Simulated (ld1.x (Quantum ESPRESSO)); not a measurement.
**PBE TM dataset for Sn, scalar-relativistic all-electron reference.**

ld1.x (Quantum ESPRESSO) 7.5 input, shortened:

```
&input
   title='Sn', zed=50., rel=1, dft='PBE', iswitch=3,
   config='[Kr] 4d10 5s1.75 5p2.25'
 /
 &inputp
   pseudotype=2, tm=.true., lloc=0,
   nlcc=.true., new_core_ps=.true., rcore=0.95
 /
3
4P  2  1   6.00   0.00  1.35  1.35  0.0
4D  3  2  10.00   0.00  0.95  0.95  0.0
4S  1  0   2.00   0.00  0.95  0.95  0.0
 &test
   configts(1)='4s2 4p6 4d10 5s1.75 5p2.25'
 /
```

Occupied shells without a wave of their own: 5p, 5s. They enter only through the test configuration that unscreens the potential, and ld1.x also counts them in the model core charge.

All-electron outer shells of the reference configuration (PBE, scalar-relativistic, ld1.x):

| shell | level (eV) | outermost node (bohr) | outermost maximum (bohr) |
| --- | --- | --- | --- |
| 3p | -699.21 | 0.14 | 0.30 |
| 3d | -473.82 | – | 0.25 |
| 4s | -134.33 | 0.40 | 0.74 |
| 4p | -90.10 | 0.41 | 0.79 |
| 4d | -26.22 | 0.39 | 0.88 |
| 5s | -10.77 | 0.98 | 2.01 |
| 5p | -3.86 | 1.09 | 2.55 |

Calculated quality:

* Cutoffs needed: 180 Ry and 300 Ry (the cutoffs (Ry, on a coarse ladder) from which the occupation-weighted sum of valence levels, in a spherical-Bessel basis at the reference potential, stays within 10 and 1 mRy of its value at 400 Ry)
* Ghost test: no extra level below or beside the all-electron valence levels (p, d, s, f tested) (spherical-Bessel basis up to 400 Ry, 20 bohr box)
* Largest excitation error: -1398 meV (all-electron minus pseudo) for 4s2 4p6 4d10 5s2 5p0, out of 7 test configurations

The potential misses its own reference levels by up to 0.3 eV. ld1.x takes every shell without a wave as core, so the model core holds the 5p, 5s electrons as well and exchange and correlation see them twice. This cancels in the reference configuration, but the file is broken for other ones, and its errors say nothing about a proper core correction.

Generation and tests took about 2.4 s on one core of a shared server CPU.
